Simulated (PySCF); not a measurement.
The scaffold SiH2Cl-X carries different groups X. Isolated molecules, 0 K electronic values unless said otherwise. One relaxed conformer stands for each flexible species; it need not be the lowest. Strings in code marks are SMILES.

The numbers are results of PBE-D3(BJ)/def2-TZVP // PBE0-D4/def2-TZVP (PySCF), not measurements. Excitations are Tamm–Dancoff values on a coarser integration grid. The basis has no diffuse functions, so Rydberg states are missing or too high.

```json
[
 {"species": "X = H (`[SiH3]Cl`)", "S1 excitation (TDA) (eV)": "6.81", "S1 oscillator strength": "0.008"},
 {"species": "X = isopropyl", "S1 excitation (TDA) (eV)": "6.54", "S1 oscillator strength": "0.006"},
 {"species": "X = cyano (`Cl[SiH2]C#N`)", "S1 excitation (TDA) (eV)": "6.04", "S1 oscillator strength": "0.001"},
 {"species": "X = formyl", "S1 excitation (TDA) (eV)": "3.12", "S1 oscillator strength": "0.002"},
 {"species": "X = silyl (`[SiH3][SiH2]Cl`)", "S1 excitation (TDA) (eV)": "5.88", "S1 oscillator strength": "0.013"},
 {"species": "X = germyl", "S1 excitation (TDA) (eV)": "5.95", "S1 oscillator strength": "0.010"},
 {"species": "X = cyclopropyl (`Cl[SiH2]C1CC1` (Cl–Si–C–C torsion 83°))", "S1 excitation (TDA) (eV)": "6.77", "S1 oscillator strength": "0.010"},
 {"species": "X = thioformyl (`S=C[SiH2]Cl` (S–C–Si–Cl torsion 180°))", "S1 excitation (TDA) (eV)": "1.87", "S1 oscillator strength": "0.000"}
]
```
